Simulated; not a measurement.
Q: Name a neutral molecule of C, Cl, F, Si and H with HOMO energy (PBE/def2-TZVPP) between -6.80 and -6.50 eV and HOMO–LUMO gap (PBE0/def2-TZVPP) between 6.90 and 7.20 eV (PBE0-D4/def2-TZVP geometry).

A: `F/C(Cl)=C\[SiH3]` (-6.52 eV, 6.92 eV); `FC1=C(Cl)[SiH2]1` (-6.56 eV, 6.96 eV). Other molecules can fit too; these were computed, each in one conformer that needn't be the lowest.

Wall-clock time of a run on species here: PBE0-D4/def2-TZVP vibrational analysis, 2.3 min. It ran on 2 threads of Arm Neoverse V1. Shared host; development build.
